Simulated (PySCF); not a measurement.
L and K shells in CoCl(CO)4

Species: CoCl(CO)4, C4ClCoO4 (singlet state).
Structure used (PBE0-D3(BJ)/def2-SVP), in Å, numbered top down from 1:
```xyz
10
C4ClCoO4 angstrom
Co     0.0190   -0.0062    0.0887
Cl     0.0525    0.0300    2.3490
C     -0.0051   -0.0359   -1.6744
O     -0.0200   -0.0557   -2.8105
C      1.8348   -0.0139    0.2261
O      2.9579   -0.0167    0.3915
C     -0.8852    1.5664    0.2409
O     -1.4500    2.5355    0.4151
C     -0.9018   -1.5611    0.2894
O     -1.4775   -2.5191    0.4888
```

Computed, not measured: delta-SCF UKS SCAN, pcX-2 on the ionised atom (unc-x2c-TZVPall on a metal), pcseg-1 elsewhere, spin-free X2C (PySCF 2.14.0). Binding energies are ΔSCF values: E(core-ionised, relaxed orbitals) − E(ground state) at a fixed geometry, referred to the vacuum level. Spin–orbit coupling isn't in the SCF: each 2p doublet comes from a relaxed spin-free hole plus a matrix of the shell (mean-field spin–orbit coupling and the ground-state 2p splitting), with 2p3/2 averaged over its two sublevels. The splitting includes the ligand field, and 2p3/2 is the mean of two sublevels.

```csv
atom,mean of the 2p shell (eV),splitting (eV)
Cl2,205.197,1.654
```

Question: Where do the two lines of each doublet lie?

Answer: 2p3/2 = mean − splitting/3 and 2p1/2 = mean + 2 × splitting/3:

| atom | environment | 2p3/2 (eV) | 2p1/2 (eV) |
| --- | --- | --- | --- |
| Cl2 | chlorine bonded to Co | 204.65 | 206.30 |

Question: What are the 1s binding energies of the same atoms?

Answer: Cl2 2827.27 eV.

Question: Which Kα1 and Kα2 emission energies and wavelengths follow?

Answer: The photon carries the difference of the 1s-hole and 2p-hole states, both at the ground state's geometry; λ = 12398.42 eV Å/E.

| atom | Kα1 (eV) | Kα2 (eV) | λ(Kα1) (Å) | λ(Kα2) (Å) |
| --- | --- | --- | --- | --- |
| Cl2 | 2622.62 | 2620.97 | 4.7275 | 4.7305 |

Question: And the 1s levels of the other atoms?

Answer: O4/O6/O8/O10 (oxygen bonded to C) 540.92 eV.

Topologically equivalent atoms share the value of their first member; where this conformer doesn't relate them by symmetry, their own values could differ. Not every level is listed. No level of carbon or cobalt is listed. Geometry: PBE0-D3(BJ)/def2-SVP; no solvent, vibrations or thermal averaging. Metal 2p energies of this one-determinant scheme are less reliable than its 1s energies.

The PySCF run behind this (10 atoms in its input) took 50 s on one thread of Intel Xeon 6975P-C, with a peak memory of 0.82 GiB. The host was shared with other jobs.
